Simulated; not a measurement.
Reactions of CH6B2, SMILES `BBC`.

Program: an electronic-structure code. Geometries: PBE0-D4/def2-TZVP. ΔE: electronic, gas phase. CBS: MP2 limit from def2 TZ/QZ plus the TZ coupled-cluster correction, frozen cores. This one scheme is used for every species. DFT in def2-TZVPP. Elements past krypton have def2 core potentials. For Br, Sn outer-core shells are correlated without core-valence functions, which leaves a few kJ/mol of doubt a bond. Scalar relativity is left out up to krypton. Each species was taken in one conformer, which may not be the lowest. Close contacts that the SMILES don't draw, and that count in the energies: Cl···B 2.28 Å in `B[SiH2][SiH2]Cl`; Br···B 2.40 Å in `B[SiH](Br)N=C`; Cl···B 2.25 Å in `B[SiH2][SiH](C)Cl`.

| reaction | CCSD(T)/CBS(def2) (kcal/mol) |
| --- | --- |
| `BBC` + `C[Si](C)(S)Cl` → `BB(C)C` + `C[SiH](S)Cl` | ? |
| `BBC` + `CCCCCCCCCl` → `BBCCCl` + `CCCCCCC` | 1.6 |
| `BBC` + `B[SiH2][SiH2]Cl` → `CB[SiH2][SiH2]Cl` + `BB` | -4.4 |
| `BBC` + `OC[SiH2]Cl` → `BOC[SiH2]Cl` + `BC` | -37.2 |
| `BBC` + `C=N[SiH](O)Br` → `B[SiH](Br)N=C` + `CBO` | -8.0 |
| `BBC` + `[SiH3]C[O][SnH3]` → `BB(C)C[SiH3]` + `[OH][SnH3]` | ? |
| `BBC` + `CBN` → `CBC` + `BBN` | 2.5 |
| `BBC` + `C#[C][Zn][F]` → `C#CBBC` + `[F][ZnH]` | -4.5 |
| `BBC` + `C[SiH2][SiH](C)Cl` → `B[SiH2][SiH](C)Cl` + `CBC` | ? |
| `BBC` + `CCC(C)(C)C(C)C` → `BB(C)CC` + `CC(C)C(C)C` | -8.4 |

(1) Fill in the missing values. (An estimate is asked.)

Largest T1 diagnostic: 0.018, for `[F][ZnH]`.

## Answers

(1) The program gave: `BBC` + `C[Si](C)(S)Cl` → `BB(C)C` + `C[SiH](S)Cl`: +1.8 kcal/mol; `BBC` + `[SiH3]C[O][SnH3]` → `BB(C)C[SiH3]` + `[OH][SnH3]`: -30.7 kcal/mol; `BBC` + `C[SiH2][SiH](C)Cl` → `B[SiH2][SiH](C)Cl` + `CBC`: +0.7 kcal/mol.

Wall times of runs on species here (3 to 26 atoms): PBE0-D4/def2-TZVPP single point (30 runs), 0.75 to 7.5 s each on 2 to 6 threads, plus one NVIDIA H100 GPU for 5 of the runs; CCSD(T)/def2-TZVPP single point (28 runs), 2.3 s to 16 min each on 2 to 6 threads, plus one NVIDIA H100 GPU for 5 of the runs. They ran on various AMD EPYC, Arm Neoverse and Intel Xeon processors (where recorded). Some hosts and some GPUs were shared, so the times are rough. The program was a development build.
